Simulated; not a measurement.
Reactions of GeH8N2Si, SMILES `N[SiH2][GeH2][NH2]`.

Program: an electronic-structure code. Geometries: PBE0-D4/def2-TZVP. ΔE: electronic, gas phase. CBS: MP2 limit from def2 TZ/QZ plus the TZ coupled-cluster correction, frozen cores. This one scheme is used for every species. For Ge, Se outer-core shells are correlated without core-valence functions, which leaves a few kJ/mol of doubt a bond. Scalar relativity is left out up to krypton. One conformer a species, not always the lowest.

Order these by ΔE at CCSD(T)/CBS, lowest first. (Best estimate.)
A. `N[SiH2][GeH2][NH2]` + `C=N` → `C=[N][GeH2][NH2]` + `N[SiH3]`
B. `N[SiH2][GeH2][NH2]` + `N[SiH](N)F` → `[NH2][GeH2][NH][SiH](N)F` + `N[SiH3]`
C. `N[SiH2][GeH2][NH2]` + `Cl[CH2][AlH][SeH]` → `N[SiH2][AlH][SeH]` + `[NH2][GeH2][CH2]Cl`
D. `N[SiH2][GeH2][NH2]` + H₂O → `[NH2][GeH2][SiH2]O` + NH₃
E. `N[SiH2][GeH2][NH2]` + `[AlH2][SH]` → `N[SiH2][S][AlH2]` + `[NH2][GeH3]`
F. `N[SiH2][GeH2][NH2]` + H₂S → `N[SiH2][GeH2][SH]` + NH₃
G. `N[SiH2][GeH2][NH2]` → `[GeH2]` + `N[SiH2]N`

E (-67.8 kJ/mol), F (-54.7 kJ/mol), D (-46.5 kJ/mol), B (-24.6 kJ/mol), A (-3.4 kJ/mol), C (+21.1 kJ/mol), G (+109.9 kJ/mol).

Largest T1 diagnostic: 0.012, for `C=[N][GeH2][NH2]`.

Wall-clock times of runs on species here: PBE0-D4/def2-TZVP vibrational analysis (12 runs), 0.8 s to 3.6 min each. They ran on 2 to 4 threads of various AMD EPYC, Arm Neoverse and Intel Xeon processors (where recorded). Some shared hosts; development build.
